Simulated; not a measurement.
Ne3+, 7 electrons, occupied as [He] 2s1 2p4 (not the ground configuration). Calculated with a radial shooting solver on a logarithmic mesh with Libxc functionals: scalar-relativistic Kohn-Sham, HCTH/407, spin-polarised, spherical densities, point nucleus; open shells are filled with parallel spins first.

Local quantities along the radius. ELF = 1/(1 + alpha^2) is the electron localisation function; alpha = (tau - tau_W)/tau_unif compares the Pauli kinetic energy density with that of the uniform gas (summed over spins). tau is taken from the large components.

```
   r/bohr * ELF (the largest magnitude, 1, reaches the edge; | marks zero)
 0.008303 |                                                      *
  0.01014 |                                                      *
  0.01249 |                                                      *
  0.01525 |                                                      *
  0.01863 |                                                      *
  0.02293 |                                                      *
  0.02801 |                                                      *
  0.03421 |                                                      *
  0.04179 |                                                      *
  0.05145 |                                                      *
  0.06284 |                                                      *
  0.07676 |                                                      *
  0.09375 |                                                      *
   0.1154 |                                                     *
    0.141 |                                                    *
   0.1722 |                                             *
   0.2103 |                            *
    0.259 |             *
   0.3163 |          *
   0.3863 |                  *
   0.4756 |                                *
   0.5809 |                                         *
   0.7096 |                                            *
   0.8667 |                                            *
    1.067 |                                        *
    1.303 |                               *
    1.592 |               *
    1.944 |   *
    2.394 |*
    2.924 *
```

On this mesh the ELF has minima near r = 0.29 bohr, which separate the shells, and maxima near 0.79 (0.82).

The run behind this took 0.13 s on one thread (processor not recorded).
